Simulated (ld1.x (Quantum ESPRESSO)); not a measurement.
# Logarithmic derivatives: U, PAW

* Element: U (Z = 92)
* Generator: ld1.x (Quantum ESPRESSO) 7.5
* Type: PAW
* Functional: PBE
* Relativity: scalar-relativistic
* Frozen core: [Xe] 4f14 5d10
* Valence charge: 14
* Reference configuration: 5f3 6s2 6p6 6d1.5 7s1.5 7p0
* Partial waves: 6s (bound): rcut 2.40, rcutus 2.65 bohr; 7s (bound): rcut 2.40, rcutus 2.65 bohr; 6p (bound): rcut 2.60, rcutus 3.35 bohr; 7p (bound, empty): rcut 2.60, rcutus 3.35 bohr; 6d (bound): rcut 3.20, rcutus 3.50 bohr; 6d channel at 1.05 Ry: rcut 3.20, rcutus 3.50 bohr; 5f (bound): rcut 0.95, rcutus 1.30 bohr; 5f channel at 0.65 Ry: rcut 0.95, rcutus 1.30 bohr
* Local potential: all-electron potential smoothed inside 1.45 bohr (lloc = -1)
* Core correction: a·sin(br)/r model core inside 0.85 bohr
* Augmentation charge: BESSEL, radius 0.95 bohr

The phase is arctan(r·u′/u) with u = r·R(r), unwrapped; energies in Ry, scanned from -5 to 5 Ry. A pole is an energy at which the radial function vanishes at the test radius. The pseudo phase is shifted by a multiple of π to meet the all-electron one at the reference energy, and phase errors are pseudo minus all-electron; the curves can meet again beyond the range given. Levels narrower than the energy grid can be missing from the lists of poles.

Task: For each channel, where are the poles, and over which energies does the pseudopotential scatter like the atom?

Result:

```tsv
channel	radius (bohr)	reference energy (Ry)	poles, all-electron	poles, pseudo	unbroken range about the reference energy with phases within 0.05 rad	phase error 1 Ry above the reference energy (rad)
s	3.80	-0.30	-3.48, 0.78	-3.48, 0.80	below 2.1	+0.004
p	3.80	-0.08	-1.64, 1.89	-1.63, 4.68	-1.7 to 0.1	+0.943
d	3.80	-0.15	0.26, 3.67	-1.04, 0.23, 2.05	-0.3 to 1.3	-0.003
f	3.80	-0.21	-0.18, 2.35	-0.18, 2.35	the whole range	+0.000
```

Note: ghost state, extra bound levels that the all-electron valence spectrum of the same l lacks: s at -118.9 eV (p, d not tested). A true bound ghost makes a file unfit for plane-wave use. Its overlap operator is not positive definite in a basis up to 400 Ry (lowest eigenvalue p -0.61, d -0.45), so the file is unfit for use: the generalised eigenproblem breaks down once the basis is large enough, and its test numbers describe a broken file.

Phases in the s channel:

| E (Ry) | all-electron | pseudo |
| --- | --- | --- |
| -5.00 | 1.445 | 1.445 |
| -4.74 | 1.440 | 1.440 |
| -4.48 | 1.436 | 1.436 |
| -4.22 | 1.431 | 1.431 |
| -3.96 | 1.424 | 1.424 |
| -3.70 | 1.414 | 1.415 |
| -3.44 | -1.698 | -1.698 |
| -3.18 | -1.730 | -1.730 |
| -2.92 | -1.742 | -1.741 |
| -2.66 | -1.753 | -1.753 |
| -2.40 | -1.767 | -1.766 |
| -2.14 | -1.783 | -1.783 |
| -1.88 | -1.805 | -1.804 |
| -1.62 | -1.834 | -1.833 |
| -1.36 | -1.875 | -1.875 |
| -1.10 | -1.942 | -1.941 |
| -0.84 | -2.067 | -2.066 |
| -0.58 | -2.380 | -2.379 |
| -0.32 | -3.361 | -3.361 |
| -0.06 | -4.235 | -4.234 |
| 0.20 | -4.510 | -4.508 |
| 0.46 | -4.629 | -4.627 |
| 0.72 | -4.699 | -4.695 |
| 0.98 | -4.750 | -4.744 |
| 1.24 | -4.793 | -4.785 |
| 1.50 | -4.837 | -4.824 |
| 1.76 | -4.888 | -4.867 |
| 2.02 | -4.959 | -4.920 |
| 2.28 | -5.076 | -4.996 |
| 2.54 | -5.333 | -5.124 |
| 2.80 | -6.096 | -5.397 |
| 3.06 | -7.106 | -6.114 |
| 3.32 | -7.470 | -7.026 |
| 3.58 | -7.614 | -7.406 |
| 3.84 | -7.690 | -7.565 |
| 4.10 | -7.738 | -7.649 |
| 4.36 | -7.772 | -7.702 |
| 4.62 | -7.798 | -7.739 |
| 4.88 | -7.819 | -7.766 |

The phases are scanned on a grid, which can step over a narrow ghost, so a range of agreement may be shorter than given.

Timing: the run behind this took 2.4 s (wall time) on one thread (processor not recorded).
